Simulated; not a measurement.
**Ligand exchange: GaH2F + C2H10OSi2 → GaH2(OH) + C2H9FSi2**

Species: GaH2F `[F][GaH2]`, singlet; C2H10OSi2 `CC[SiH](O)[SiH3]`, singlet; GaH2(OH), singlet; C2H9FSi2 `CC[SiH](F)[SiH3]`, singlet. The partners trade F for OH: Ga–F and Si–OH bonds give way to Ga–OH and Si–F.

Shapes, held fixed at every level: PBE0-D4/def2-TZVP. Flexible molecules stand in one conformer, not always the lowest. Programs: an electronic-structure code. Electronic energies: no zero-point or thermal term.

Estimate ΔE of this reaction.

The highest level, CCSD(T)/def2-TZVPP, gives ΔE = -15.8 kJ/mol; the levels span -15.8 to -11.2. The column of differences is taken from that level and isn't an error. No measured value is set beside it here. Relativity is left out for Ga. Outer-core shells of Ga are correlated, in sets that cover them unevenly.

```csv
level,kind,ΔE (kJ/mol),less CCSD(T)/def2-TZVPP
HF/def2-TZVPP,Hartree–Fock,-11.2,+4.6
PBE-D4/def2-TZVPP,GGA,-14.4,+1.4
PBE0-D4/def2-TZVPP,global hybrid,-12.9,+2.9
wB97X-V/def2-TZVPP,range-separated hybrid,-12.8,+3.0
B2PLYP/def2-TZVPP,double hybrid,-15.6,+0.2
MP2/def2-TZVPP,perturbation theory,-15.5,+0.3
CCSD/def2-TZVPP,coupled cluster or CI,-15.4,+0.4
CCSD(T)/def2-TZVPP,coupled cluster or CI,-15.8,0.0
```

Timing: 23 timed runs behind this (inputs of 4 to 15 atoms) needed 1.4 s to 8 min of wall time each (median 7 s), on 2 to 4 threads of AMD EPYC 7R13 or Intel Xeon Platinum 8175M (where recorded), plus one NVIDIA H100 GPU for 5 of the runs. Some hosts and some GPUs were shared, and the program was a development build.
